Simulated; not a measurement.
Dispersion coefficients C6 (hartree bohr^6) between ground-configuration atoms and ions, from the Casimir-Polder integral (3/pi) of alpha_A(iw) alpha_B(iw). All-electron calculation, scalar-relativistic Kohn-Sham, LDA (Slater exchange, VWN5 correlation), spin-polarised, spherical densities, finite nucleus; open shells are filled with parallel spins first (spin-orbit coupling, left out, can overturn this in heavy ions); Fermi nuclear charge, rms radius of each element as measured or else 0.836 A^(1/3) + 0.57 fm. Program: a radial shooting solver on a logarithmic mesh with Libxc functionals. Response by self-consistent Sternheimer equations with the Hartree and adiabatic LDA kernel, the relativistic mass of each level held fixed and spin-orbit coupling left out. For heavy and open-shell atoms this level of theory can miss by tens of per cent.

| C6 | Md | K2+ | Ir+ | Ta | Sr+ | Ga |
|---|---|---|---|---|---|---|
| Md | 1417 |  |  |  |  |  |
| K2+ | 105.5 | 13.67 |  |  |  |  |
| Ir+ | 479.0 | 48.85 | 193.9 |  |  |  |
| Ta | 1164 | 92.23 | 409.4 | 967.5 |  |  |
| Sr+ | 967.0 | 67.99 | 315.3 | 786.8 | 666.7 |  |
| Ga | 827.6 | 62.89 | 284.4 | 684.2 | 562.3 | 485.5 |

Static polarisabilities (bohr^3): Md ([Rn] 5f13 7s2) 105.2, K2+ ([Ne] 3s2 3p5) 4.000, Ir+ ([Xe] 4f14 5d7 6s1) 23.74, Ta ([Xe] 4f14 5d3 6s2) 77.30, Sr+ ([Kr] 5s1) 80.97, Ga ([Ar] 3d10 4s2 4p1) 59.45. The combination rule 2 Ca Cb / ((alpha_b/alpha_a) Ca + (alpha_a/alpha_b) Cb) gives 828.9 for Md-Ga, against 827.6 from the integral.

Timing: 6 timed runs behind this took 0.92 to 9.8 s of wall time each (median 2.6 s), on one thread (processor not recorded).
